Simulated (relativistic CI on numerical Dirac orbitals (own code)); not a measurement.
Line list: Electric-dipole lines, Bk89+

These numbers are calculated, not measured: Dirac-Coulomb-Breit CI, orbitals from a KLI potential per configuration, a model potential for QED, unscaled Slater integrals (own radial code, finite nucleus).

Configurations in the expansion (outside the closed core 1s2): 2s2 2p4, 2s 2p5, 2p6, 2s2 2p3 3s, 2s2 2p3 3p, 2p5 3s, 2s2 2p3 3d, 2p5 3p, 2p5 3d, 2s 2p4 3s, 2s 2p4 3p, 2s 2p4 3d, 2s2 2p3 4s, 2s2 2p3 4p, 2s2 2p3 4d, 2s2 2p3 4f, 2s2 2p2 3s2, 2s2 2p2 3s 3p, 2s2 2p3 5s, 2s2 2p2 3s 3d, 2s2 2p3 5p, 2s2 2p2 3p2, 2s2 2p3 5d, 2s2 2p3 5f, 2s2 2p3 5g, 2s2 2p2 3p 3d, 2s 2p4 4s, 2s 2p3 3s2, 2s 2p4 4p, 2s2 2p2 3d2, 2s 2p4 4d, 2s 2p4 4f, 2s 2p3 3s 3p, 2s 2p3 3s 3d, 2s 2p3 3p2, 2s 2p3 3p 3d. Levels of other configurations are missing.

```
λ vac (Å)                  Lower                   Upper   A (s⁻¹)  log gf  S velocity/length
   0.5559       2s2 2p4 3P_2 [1]  2s2 2p3 4d 3D°_3 [111]  2.65e+15   -0.07               0.99
   0.5694       2s2 2p4 1D_2 [4]  2s2 2p3 3d 3F°_3 [212]  4.47e+15    0.18               1.00
   0.5712       2s2 2p4 3P_2 [1]   2s2 2p3 3d 3P°_1 [72]  5.90e+15   -0.06               1.00
   0.5714       2s2 2p4 3P_2 [1]   2s2 2p3 3d 3D°_2 [71]  5.68e+15    0.14               1.00
   0.5714       2s2 2p4 1S_0 [2]   2s2 2p3 3d 3D°_1 [74]  5.91e+15   -0.06               1.00
   0.5715       2s2 2p4 3P_2 [1]   2s2 2p3 3d 3F°_3 [70]  5.12e+15    0.24               1.00
   0.5717       2s 2p5 1P°_1 [6]    2s 2p4 3d 3F_2 [311]  3.87e+15   -0.02               0.99
   0.5721       2s 2p5 3P°_2 [5]    2s 2p4 3d 3F_3 [277]  2.91e+15    0.00               0.99
   0.6032       2s2 2p4 3P_2 [1]    2s 2p4 3p 3D°_3 [44]  1.73e+15   -0.18               1.00
   0.7313       2s2 2p4 3P_1 [3]   2s2 2p3 3d 3P°_2 [91]  2.72e+15    0.04               1.00
   0.7318       2s2 2p4 1D_2 [4]   2s2 2p3 3d 3F°_3 [92]  3.16e+15    0.25               1.00
   0.7321       2s2 2p4 3P_0 [7]  2s2 2p3 3d 3D°_1 [245]  6.42e+15    0.19               1.00
   0.7324       2s 2p5 3P°_2 [5]    2s 2p4 3d 3D_3 [135]  3.86e+15    0.34               0.99
   0.7327       2s 2p5 3P°_1 [9]    2s 2p4 3d 3D_2 [338]  6.88e+15    0.44               0.99
   0.7339       2s2 2p4 3P_1 [3]   2s2 2p3 3d 3S°_1 [84]  3.86e+15   -0.03               1.00
   0.7341       2s2 2p4 1D_2 [4]   2s2 2p3 3d 1F°_3 [86]  3.60e+15    0.31               1.00
   0.7342       2s2 2p4 1D_2 [4]   2s2 2p3 3d 1D°_2 [85]  5.91e+15    0.38               1.00
   0.7343       2s2 2p4 3P_1 [3]   2s2 2p3 3d 3D°_2 [81]  5.54e+15    0.35               1.00
   0.7346       2s2 2p4 1D_2 [4]    2s 2p4 3p 3D°_3 [82]  1.86e+15    0.02               1.01
   0.7348       2s2 2p4 3P_2 [1]   2s2 2p3 3d 3D°_3 [25]  7.20e+15    0.61               1.00
   0.7356       2s2 2p4 3P_2 [1]   2s2 2p3 3d 3D°_2 [24]  3.19e+15    0.11               1.00
   0.7364       2s 2p5 1P°_1 [6]    2s 2p4 3d 1D_2 [138]  7.05e+15    0.46               0.99
   0.7369       2s 2p5 3P°_1 [9]    2s 2p4 3d 3D_1 [327]  6.05e+15    0.17               0.99
   0.7369       2s 2p5 3P°_0 [8]    2s 2p4 3d 3D_1 [321]  5.07e+15    0.09               0.99
   0.7373       2s 2p5 1P°_1 [6]    2s 2p4 3d 1P_1 [137]  4.84e+15    0.07               0.99
   0.7375       2s 2p5 3P°_2 [5]    2s 2p4 3d 3P_2 [132]  5.83e+15    0.38               0.99
   0.7375          2p6 1S_0 [10]      2p5 3d 1P°_1 [398]  9.23e+15    0.35               0.99
   0.7379       2s2 2p4 1S_0 [2]   2s2 2p3 3d 1P°_1 [26]  4.46e+15    0.04               1.00
   0.7382       2s 2p5 3P°_2 [5]    2s 2p4 3d 3D_3 [130]  4.23e+15    0.38               0.99
   2.0848   2s2 2p3 3p 3D_3 [15]  2s2 2p3 4d 3F°_4 [109]  4.58e+14    0.43               1.00
   2.0958       2s2 2p4 3P_2 [1]        2s 2p5 1P°_1 [6]  2.95e+14   -0.23               1.00
   2.1313  2s2 2p3 3d 3G°_4 [69]   2s2 2p3 4f 3H_5 [288]  8.99e+14    0.83               1.00
   2.1347  2s2 2p3 3d 3F°_3 [20]   2s2 2p3 4f 3G_4 [116]  9.34e+14    0.76               1.00
   2.1361  2s2 2p3 3d 3D°_2 [19]   2s2 2p3 4f 3F_3 [113]  5.17e+14    0.39               0.99
   2.1422       2s2 2p4 3P_2 [1]        2s 2p5 3P°_2 [5]  1.67e+14   -0.24               1.01
   2.2298  2s2 2p3 3d 5D°_4 [75]   2s2 2p3 4f 5F_5 [294]  8.51e+14    0.84               1.00
   2.2313  2s2 2p3 3d 3F°_4 [77]   2s2 2p3 4f 3G_5 [300]  7.13e+14    0.77               1.00
   2.2317  2s2 2p3 3d 3G°_5 [78]   2s2 2p3 4f 3H_6 [301]  9.13e+14    0.95               1.00
   2.2340  2s2 2p3 3d 3F°_4 [23]   2s2 2p3 4f 3G_5 [122]  8.65e+14    0.85               1.00
   2.2416  2s2 2p3 3d 3D°_2 [24]   2s2 2p3 4f 3F_3 [119]  4.35e+14    0.36               0.99
   2.2494  2s2 2p3 3d 3D°_3 [25]   2s2 2p3 4f 3F_4 [120]  7.69e+14    0.72               0.99
   4.8548  2s2 2p3 4f 3G_4 [116]  2s2 2p3 5g 3H°_5 [164]  2.71e+14    1.02               1.00
   4.9348  2s2 2p3 4f 3F_4 [120]  2s2 2p3 5g 3G°_5 [167]  2.59e+14    1.02               1.00
   4.9353  2s2 2p3 4f 3G_5 [122]  2s2 2p3 5g 3H°_6 [169]  2.76e+14    1.12               1.00
   7.3856  2s2 2p3 3s 3P°_2 [11]    2s2 2p3 3p 3D_3 [15]  2.60e+13    0.17               1.02
```

Terms are leading LS components. Brackets give the number of a level in order of energy, since labels repeat. The list gives strong lines, with weight on those to low levels, among the lowest 398 of 1883 levels, so that lines to higher ones, which can be the strongest, are missing. Levels whose partners in the same complex of configurations lie outside the list can be far off, and so can their lines. Rates are taken at the computed energies, electric ones in the length gauge. A velocity-to-length ratio far from 1 marks an uncertain rate.

At this charge energies of transitions that change n are usually good to better than 1 %, and those within a shell (Δn = 0) to a few per cent.

LS names give the leading component of a level, which can be under half, so a name can repeat, a term be missing and a line seem to break the LS rules.

The run behind this took 5.1 s of wall time on one thread (processor not recorded).
